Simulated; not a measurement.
Geometry (Å), basis cc-pVTZ-DK:
```xyz
3

O     -1.26833    -0.54711     0.00825
S     -0.14923     0.49793     0.02004
F      1.39270    -0.39889    -0.04297
```

Output of a run of the program:

```
WARN dft: RAYON_NUM_THREADS=1 ignored (pool sized by the plan → 1); use --threads N
Functional definition: HF
integrals: 0.09 GiB planned
579 factors; integrals over basis functions are off by at most 7.5e-4 eV
mean field: 0.20 GiB planned
mean field evaluation 1: about -15592.3366 eV, gradient 3.1e1 eV
mean field evaluation 2: about -15592.5464 eV, gradient 3.1e1 eV
mean field evaluation 4: about -15594.4624 eV, gradient 4.4e0 eV
mean field evaluation 8: about -15594.5099 eV, gradient 1.6e-1 eV
mean field evaluation 16: about -15593.6268 eV, gradient 1.9e1 eV
mean field -15594.51005968 eV, -573.0876743547 hartree, gradient 5.8e-6 eV, S^2 0.000000; 0 other end points of the search recorded, 0 dependent functions left out
7 core orbitals not correlated
reference -15594.51005968 eV, -573.0876743547 hartree; 10, 10 occupied and 77, 77 virtual orbitals, 579 factors
second order -18.54116919 eV of doubles, -0.00000000 eV of singles
coupled cluster: 0.22 GiB planned
cycle   1  -18.05405275 eV  change    4.9e-1 eV  update   1.2e-1
cycle   2  -18.56696163 eV  change   -5.1e-1 eV  update   4.2e-2
cycle   3  -18.70668950 eV  change   -1.4e-1 eV  update   2.1e-2
cycle   4  -18.68366901 eV  change    2.3e-2 eV  update   6.4e-3
cycle   5  -18.68230470 eV  change    1.4e-3 eV  update   3.5e-3
cycle   6  -18.68478127 eV  change   -2.5e-3 eV  update   1.1e-3
cycle   7  -18.68424999 eV  change    5.3e-4 eV  update   5.7e-4
cycle   8  -18.68404109 eV  change    2.1e-4 eV  update   1.5e-4
cycle   9  -18.68414480 eV  change   -1.0e-4 eV  update   7.7e-5
cycle  10  -18.68415109 eV  change   -6.3e-6 eV  update   2.1e-5
perturbative correction -0.77899640 eV, -0.0286275898 hartree
Total energy: -15613.97320718 eV, -573.8029318327 hartree
Relativity: scalar
```

Task: Write an input that produces this run.

Result: One answer among several that fit: 
Input:
```yaml
crystal:
  periodic: [false, false, false]
  atoms:
    - {symbol: O, position_ang: [-1.26833340, -0.54710562, 0.00824721]}
    - {symbol: S, position_ang: [-0.14922914, 0.49793037, 0.02004487]}
    - {symbol: F, position_ang: [1.39270370, -0.39889344, -0.04296616]}
basis:
  gaussian:
    orbitals: cc-pVTZ-DK
total_charge: -1
magnetization: {spin_polarized: false}
correlation: {method: ccsd_t, electrons: outside_noble_gas}
```
